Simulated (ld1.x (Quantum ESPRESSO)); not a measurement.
**Cutoff test, Cu (Z = 29), TM semilocal**

* Element: copper (Cu)
* Generator: ld1.x (Quantum ESPRESSO) 7.5
* Type: norm-conserving Troullier–Martins (semilocal form)
* Functional: LDA (PZ)
* Relativity: scalar-relativistic
* Frozen core: [Ne]
* Valence charge: 19
* Reference configuration: 3s2 3p6 3d9 4s0 4p0 (charge +2)
* Partial waves: 3p (bound): rc 0.60 bohr; 3d (bound): rc 1.60 bohr; 3s (bound): rc 0.65 bohr
* Local potential: the s channel
* Core correction: Bessel-smoothed model core, default radius (core density twice the valence density)

The pseudo-atom Hamiltonian at the reference potential is diagonalised in spherical Bessel functions j_l(qr) that vanish at 20 bohr, with q² up to the cutoff. All-electron valence levels (Ry): 3p -7.1713, 4p -1.1310, 3d -2.2036, 3s -10.2745, 4s -1.6574.

Task: How do the lowest levels (Ry) of each channel move with the cutoff, and are there ghosts?

Result:

```json
{"cutoff (Ry)": "8", "p #1": "-2.8546", "p #2": "-0.7118", "p #3": "-0.3327", "d #1": "-0.6345", "s #1": "-8.0594", "s #2": "-1.3564", "s #3": "-0.5072", "Σ f·Δε (mRy)": "44450.1"}
{"cutoff (Ry)": "25", "p #1": "-5.8124", "p #2": "-1.0062", "p #3": "-0.4120", "d #1": "-0.7259", "s #1": "-8.8899", "s #2": "-1.5183", "s #3": "-0.5489", "Σ f·Δε (mRy)": "24219.6"}
{"cutoff (Ry)": "50", "p #1": "-7.0283", "p #2": "-1.1161", "p #3": "-0.4393", "d #1": "-1.6594", "s #1": "-9.5603", "s #2": "-1.5783", "s #3": "-0.5624", "Σ f·Δε (mRy)": "7181.4"}
{"cutoff (Ry)": "100", "p #1": "-7.1590", "p #2": "-1.1318", "p #3": "-0.4432", "d #1": "-2.1994", "s #1": "-10.2057", "s #2": "-1.6544", "s #3": "-0.5798", "Σ f·Δε (mRy)": "246.6"}
{"cutoff (Ry)": "180", "p #1": "-7.1674", "p #2": "-1.1322", "p #3": "-0.4433", "d #1": "-2.2035", "s #1": "-10.2414", "s #2": "-1.6598", "s #3": "-0.5811", "Σ f·Δε (mRy)": "88.0"}
{"cutoff (Ry)": "400", "p #1": "-7.1710", "p #2": "-1.1325", "p #3": "-0.4434", "d #1": "-2.2037", "s #1": "-10.2738", "s #2": "-1.6631", "s #3": "-0.5818", "Σ f·Δε (mRy)": "0.0"}
```

Result: no extra level below or beside the all-electron valence levels (p, d, s tested); the semilocal form is local in each channel, so this says nothing of the separable form that plane-wave codes build from it; 10 mRy is reached at 300 Ry and 1 mRy at over 300 Ry.

Run time: the calculation behind this needed 1.8 s (wall time) on one thread (processor not recorded).
